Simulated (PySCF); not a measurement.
These 8 structures share the formula C7H14. Method: PySCF 2.14.0, PBE0-D3(BJ)/def2-SVP geometry optimisation, gas phase. One conformer each; no zero-point energy, no entropy. No frequencies were run at this level. Point groups hold within 0.08 Å.

Question: Order them by energy at this level, lowest first, and give relative energies in kcal/mol.
A. `[CH3:1]/[CH:2]=[C:3](/[CH3:4])[CH2:5][CH2:6][CH3:7]` with C2–C3–C5–C6 -91°, C3–C5–C6–C7 -177° ((Z)-3-methyl-2-hexene)
B. `[CH2:1]=[CH:2][CH2:3][C:4]([CH3:5])([CH3:6])[CH3:7]` with C1–C2–C3–C4 116°
C. `[CH3:1][CH2:2][CH2:3][CH:4]1[CH2:5][CH2:6][CH2:7]1` with C1–C2–C3–C4 -179°, C2–C3–C4–C5 174°, C3–C4–C5–C6 -142°, C4–C5–C6–C7 19°, C5–C6–C7–C4 -19°, C3–C4–C7–C6 142° (propylcyclobutane)
D. `CC(C)(C)C1CC1`
E. `[CH3:1][CH:2]([CH3:3])[CH:4]1[CH2:5][CH2:6][CH2:7]1` with C1–C2–C4–C5 171°, C2–C4–C5–C6 -142°, C4–C5–C6–C7 19°, C5–C6–C7–C4 -19°, C2–C4–C7–C6 142° (isopropylcyclobutane)
F. `[CH2:1]1[CH2:2][CH2:3][CH2:4][CH2:5][CH2:6][CH2:7]1` with C7–C1–C2–C3 39°, C1–C2–C3–C4 -85°, C2–C3–C4–C5 70°, C3–C4–C5–C6 -53°
G. `[CH2:1]=[C:2]([CH2:3][CH3:4])[CH2:5][CH2:6][CH3:7]` with C1–C2–C3–C4 -124°, C1–C2–C5–C6 -122°, C2–C5–C6–C7 178° (2-ethyl-1-pentene)
H. `[CH3:1][CH2:2][C:3]1([CH2:4][CH3:5])[CH2:6][CH2:7]1` with C1–C2–C3–C4 61°, C2–C3–C4–C5 62° (1,1-diethylcyclopropane)

Answer: F (0.0), A (16.6), E (17.6), C (18.9), G (18.9), H (19.4), B (19.8), D (20.7).

As drawn, the highest has a three-membered ring and a quaternary carbon, which the lowest lacks. Neighbours under 2.5 kcal/mol apart (C/C=C(/C)CCC and CC(C)C1CCC1; CC(C)C1CCC1 and CCCC1CCC1; CCCC1CCC1 and C=C(CC)CCC; C=C(CC)CCC and CCC1(CC)CC1; others) can change places with a better method, another conformer or zero-point energy.

```tsv
SMILES	E (Eh)	E rel (kcal/mol)	dipole (D)	point group	A, B, C (MHz)
C1CCCCCC1	-274.66750	0.0	0.00	C2	3150, 2862, 1723
C/C=C(/C)CCC	-274.64110	16.6	0.23	C1	3306, 1611, 1180
CC(C)C1CCC1	-274.63941	17.6	0.04	Cs	4657, 1808, 1408
CCCC1CCC1	-274.63737	18.9	0.11	C1	7408, 1208, 1115
C=C(CC)CCC	-274.63735	18.9	0.60	C1	3494, 1581, 1217
CCC1(CC)CC1	-274.63666	19.4	0.18	C2	2681, 2553, 1638
C=CCC(C)(C)C	-274.63598	19.8	0.32	C1	4121, 1606, 1577
CC(C)(C)C1CC1	-274.63458	20.7	0.09	Cs	3723, 2014, 1901
```

Run times: 8 timed runs behind this (PBE0-D3(BJ)/def2-SVP geometry optimisation; inputs of 21 atoms) needed 60 s to 2.3 min of wall time each (median 82 s), on one thread of various Arm Neoverse and Intel Xeon processors (where recorded). Some hosts were shared with other jobs.
